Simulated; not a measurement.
The numbers below are computed, except where a source is named.
Neutral radon, configuration [Rn].

Level of theory: scalar-relativistic Kohn-Sham, r2SCAN, spin-polarised, spherical densities, finite nucleus; meta-GGA in the generalised Kohn-Sham scheme; Fermi nuclear charge, rms radius 5.6915 fm (a radial shooting solver on a logarithmic mesh with Libxc functionals).

Energy parts (eV):
| part | energy |
|---|---|
| total | -640833.87 |
| kinetic | 734364.56 |
| electron-nucleus | -1607360.18 |
| Hartree | 243593.21 |
| exchange-correlation | -11431.47 |

Orbitals (lengths in bohr, moments of r in powers of bohr; r(max) is where P^2 peaks):
orbital  occ.  eigenvalue (eV)      <r>      <r^2>    r(max)       <r^4>
1s          2        -98668.93  0.01504  0.0003154  0.009126   2.787e-07
2s          2        -18000.72  0.06324   0.004752   0.05340  0.00003937
2p          6        -15265.89  0.05800   0.004120   0.04490  0.00003380
3s          2        -4427.834   0.1630    0.03043    0.1506    0.001397
3p          6        -3651.415   0.1659    0.03194    0.1518    0.001598
3d         10        -2904.692   0.1506    0.02653    0.1240    0.001231
4s          2        -1063.377   0.3565     0.1434    0.3374     0.02948
4p          6        -808.1500   0.3813     0.1650    0.3574     0.03995
4d         10        -525.9474   0.3986     0.1830    0.3621     0.05221
4f         14        -218.9354   0.4073     0.1964    0.3216     0.07212
5s          2        -205.0604   0.7712     0.6650    0.7209      0.6279
5p          6        -130.6782   0.8716     0.8541    0.8008       1.063
5d         10         -47.3502    1.077      1.329    0.9337       2.836
6s          2         -22.5220    1.880      3.986     1.655       24.09
6p          6          -8.0465    2.466      6.959     2.062       79.10

The highest occupied level is 6p at -8.047 eV. The electron density at the nucleus is 4.092e+06 e/bohr^3 (large components only). For comparison, the ionisation energy in NIST's Atomic Spectra Database is 10.749 eV (measured). In exact Kohn-Sham theory the highest level is minus the ionisation energy, but local and semilocal functionals leave it too shallow, through self-interaction and a potential that decays too fast; potentials with the right tail come closer. The density falls to 0.001 e/bohr^3 at r = 4.55 bohr.

Beside tabulated values, note that scalar-relativistic runs lack spin-orbit coupling.

Run time: the run behind this took 0.19 s (wall time) on one thread (processor not recorded).
